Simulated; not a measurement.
The numbers below are computed, except where a source is named.
Spin polarisation of the 6d7 shell in neutral meitnerium. Start: [Rn] 5f14 6d(up 3.5, down 3.5) 7s2; electrons of 6d are moved from spin down to spin up, other shells keep equal spins. Level of theory: scalar-relativistic Kohn-Sham, SCAN, spin-polarised, spherical densities, finite nucleus; meta-GGA in the generalised Kohn-Sham scheme; Fermi nuclear charge, rms radius of each element as measured or else 0.836 A^(1/3) + 0.57 fm (a radial shooting solver on a logarithmic mesh with Libxc functionals). Estimate the energy gained and the exchange splitting at a moment of 3 Bohr magnetons.

Answer. At moment 3 the spin-polarisation energy is -0.787 eV and the 6d exchange splitting 1.166 eV, that is 0.389 eV per Bohr magneton; E = -I m^2/4 would give I = 0.350 eV.

Run times: of two timed runs behind this, the shorter needed 0.38 s of wall time and the longer 0.41 s, on one thread (processor not recorded).
